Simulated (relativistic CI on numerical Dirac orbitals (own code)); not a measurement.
## Sensitivity of the levels of Cn37+ to α and to the nuclear radius

Method of calculation: Dirac-Coulomb-Breit CI, separate exchange-only KLI orbitals for each configuration, derivatives by finite differences, unscaled Slater integrals, QED left out (own radial code, finite nucleus).

Configuration list (outside the closed core [Kr] 4d10 4f14): 5s2 5p6 5d7, 5s2 5p6 5d6 5f, 5s2 5p5 5d8, 5s2 5p4 5d9, 5s2 5p6 5d6 6s, 5s 5p6 5d8, 5s2 5p6 5d5 6s2, 5p6 5d9. Levels of other configurations are missing.

With x = (α/α₀)² − 1 an excitation energy changes as ω = ω₀ + qx; K = 2q/ω₀ is the relative enhancement. Terms are leading LS components, so labels can repeat. The field-shift factor is F = δν/δ⟨r²⟩ for the transition from the lowest level.

Lowest level 5s2 5p6 5d7 4F_9/2.

```csv
Level,ω₀ (cm⁻¹),q (cm⁻¹),F (GHz/fm²)
5s2 5p6 5d7 2P_3/2,30124,830.9,-0.0162
5s2 5p6 5d7 2D_5/2,51057,3836,4.73
5s2 5p6 5d7 4F_7/2,296713,313400,125
5s2 5p6 5d7 4F_9/2,316992,310900,126
5s2 5p6 5d7 4P_3/2,320883,313400,130
5s2 5p6 5d7 4P_5/2,328157,315500,131
5s2 5p6 5d7 2P_1/2,330352,313800,123
5s2 5p6 5d7 2H_11/2,342451,310900,129
5s2 5p6 5d7 2F_7/2,358079,314000,133
5s2 5p6 5d7 2F_5/2,365582,309900,135
5s2 5p6 5d7 2D_3/2,413547,313500,137
5s2 5p6 5d7 4F_5/2,613127,625300,250
5s2 5p6 5d7 4P_3/2,623334,627300,250
```

At this charge energies of transitions that change n are usually good to better than 1 %, and those within a shell (Δn = 0) to a few per cent. Terms inside the open d or f shell come out 10 to 20 % too wide with unscaled integrals.

Problem. Which transition from the lowest level has the largest |K|?

Solution. 5s2 5p6 5d7 4F_7/2 at 296713 cm⁻¹, K = 2.11.
